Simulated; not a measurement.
Values are calculated unless marked as measured or tabulated.
Neutral gold, 79 electrons, occupied as [Xe] 4f14 5d10 6s1.

Level of theory: scalar-relativistic Kohn-Sham, XLYP, spin-unpolarised, spherical densities, finite nucleus; Fermi nuclear charge, rms radius 5.4371 fm (a radial shooting solver on a logarithmic mesh with Libxc functionals).

Energy parts (hartree):
| part | energy |
|---|---|
| total | -19009.6673 |
| kinetic | 21258.2306 |
| electron-nucleus | -47288.9325 |
| Hartree | 7385.2769 |
| exchange-correlation | -364.2423 |

Orbitals (lengths in bohr, moments of r in powers of bohr; <r^-3> diverges for s and p1/2; r(max) is where P^2 peaks):
orbital,occ.,eigenvalue (hartree),<r>,<r^-3>,r(max)
1s,2,-2967.663,0.01687,-,0.01042
2s,2,-523.6536,0.07113,-,0.06018
2p,6,-452.8631,0.06424,25490,0.04981
3s,2,-123.5902,0.1839,-,0.1696
3p,6,-103.0470,0.1851,5830,0.1690
3d,10,-81.05778,0.1677,724.2,0.1376
4s,2,-26.81424,0.4071,-,0.3827
4p,6,-20.07533,0.4336,1403,0.4027
4d,10,-11.97321,0.4584,152.4,0.4103
5s,2,-3.98047,0.9267,-,0.8476
4f,14,-2.97909,0.4987,29.38,0.3754
5p,6,-2.19518,1.072,236.7,0.9522
5d,10,-0.24973,1.625,12.95,1.215
6s,1,-0.21310,2.889,-,2.324

The highest occupied level is 6s at -5.799 eV. The density falls to 0.001 e/bohr^3 at r = 4.30 bohr. Summed over all electrons, <r^2> = 60.55 bohr^2, which gives a Langevin (diamagnetic) susceptibility term of -48 x 10^-6 cm^3/mol.

Cost: the calculation behind this took 0.15 s on one thread (processor not recorded).
